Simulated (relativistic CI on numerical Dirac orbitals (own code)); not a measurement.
Level scheme of Rf LXII

Method of calculation: Dirac-Coulomb-Breit CI, separate exchange-only KLI orbitals for each configuration, model QED, unscaled Slater integrals (own radial code, finite nucleus).

Configurations in the expansion (outside the closed core [Ar] 3d10): 4s2 4p6 4d7, 4s2 4p6 4d6 4f, 4s2 4p5 4d8, 4s2 4p5 4d7 4f, 4s 4p6 4d8, 4s 4p6 4d7 4f, 4s2 4p6 4d6 5s, 4s2 4p6 4d5 4f 5s, 4s2 4p6 4d6 5p, 4s2 4p5 4d7 5s, 4s2 4p6 4d6 5f, 4s2 4p6 4d5 5s 5p, 4p6 4d8 4f, 4s2 4p6 4d6 6s, 4s 4p6 4d7 5s, 4p6 4d9, 4p5 4d10, 4p5 4d9 4f, 4s2 4p6 4d5 5s2, 4s2 4p6 4d4 4f 5s2, 4s2 4p5 4d5 4f 5s2, 4s 4p6 4d5 4f 5s2, 4p6 4d8 5s, 4p5 4d9 5s, 4p5 4d8 4f 5s, 4p6 4d7 5s2, 4p6 4d6 4f 5s2, 4p5 4d8 5s2, 4p5 4d7 4f 5s2. Double excitations out of closed p, d and f shells are left out; levels of such configurations are missing from the list, as are those of other unlisted configurations, and high levels can miss mixing partners.

The lowest level is 4s2 4p6 4d7 4F_9/2, with 52 % of that term; Hund's rules for 4s2 4p6 4d7 give 4F with J = 9/2, in agreement.

```
No.   Configuration  Term     J  E (cm⁻¹)   %  Next component (%)  Lifetime (s)
  1     4s2 4p6 4d7    4F   9/2         0  52               40 2G              
  2     4s2 4p6 4d7    2P   3/2     69920  49               29 2D              
  3     4s2 4p6 4d7    2D   5/2    118219  52               21 4P      1.34e-01
  4     4s2 4p6 4d7    4F   7/2    834129  81               17 2G      6.81e-08
  5     4s2 4p6 4d7    4F   9/2    867959  40               37 2H      1.25e-07
  6     4s2 4p6 4d7    4P   3/2    889503  38               32 2D      7.27e-08
  7     4s2 4p6 4d7    4P   5/2    900657  56               21 2D      1.26e-07
  8     4s2 4p6 4d7    2P   1/2    907138  51               48 4P      1.03e-07
  9     4s2 4p6 4d7    2H  11/2    913108  99                          1.45e-06
 10     4s2 4p6 4d7    2F   7/2    955541  62               35 2G      5.90e-07
 11     4s2 4p6 4d7    2F   5/2    971890  55               35 2D      2.89e-07
 12     4s2 4p6 4d7    2D   3/2   1080994  88                7 2P      2.18e-07
 13     4s2 4p6 4d7    4F   5/2   1706917  69               27 2D      3.89e-08
 14     4s2 4p6 4d7    4P   3/2   1729645  37               36 4F      4.58e-08
 15     4s2 4p6 4d7    2H   9/2   1755230  55               38 2G      7.36e-08
 16     4s2 4p6 4d7    4P   1/2   1761655  51               48 2P      6.06e-08
 17     4s2 4p6 4d7    2G   7/2   1767819  48               36 2F      7.32e-08
 18     4s2 4p6 4d7    2D   5/2   1904033  64               23 2F      6.28e-08
 19     4s2 4p6 4d7    2D   3/2   2620438  49               29 4F      3.02e-08
 20  4s2 4p6 4d6 4f   4G°   9/2   2709415  22              20 2H°      1.04e-10
 21  4s2 4p6 4d6 4f   4F°   7/2   2745672  20              16 2G°      6.50e-11
 22  4s2 4p6 4d6 4f   4H°  11/2   2746642  21              18 2H°      1.52e-09
 23  4s2 4p6 4d6 4f   4D°   5/2   2765816  20              18 4F°      1.27e-10
 24  4s2 4p6 4d6 4f   4D°   3/2   2772315  26              20 2D°      6.62e-10
 25  4s2 4p6 4d6 4f   4D°   1/2   2773949  55              30 2P°      1.16e-10
 26  4s2 4p6 4d6 4f   2F°   5/2   2795101  24              22 4F°      1.75e-10
 27  4s2 4p6 4d6 4f   2I°  13/2   2795851  24              19 4H°      8.80e-06
 28  4s2 4p6 4d6 4f   4P°   3/2   2809631  17              15 4D°      6.31e-11
 29  4s2 4p6 4d6 4f   2H°   9/2   2822546  23              23 2G°      1.59e-08
 30  4s2 4p6 4d6 4f   2G°   7/2   2844129  21              18 4F°      1.26e-09
```

Energies count from the lowest computed level; ° marks odd parity; lifetimes are radiative, by E1, M1, E2, M2, E3 decay to levels of this space only; some are left blank where a channel outside the calculation adds to the decay or the decay crosses a small, uncertain gap.

The mean weight of the leading LS term, summed over parents, in these 30 levels is 46 %, and that of the leading jj configuration (from the same eigenvectors) 99 %, so jj coupling describes them better and the LS labels are nominal.

At this charge energies of transitions that change n are usually good to better than 1 %, and those within a shell (Δn = 0) to a few per cent.

LS names give the leading component of a level, which can be under half, so a name can repeat, a term be missing and a line seem to break the LS rules.

The calculation behind this needed 18 s (wall time) on one thread of Intel Xeon Platinum 8259CL (Skylake/Cascade Lake). The host was shared with other jobs, which can slow a run.
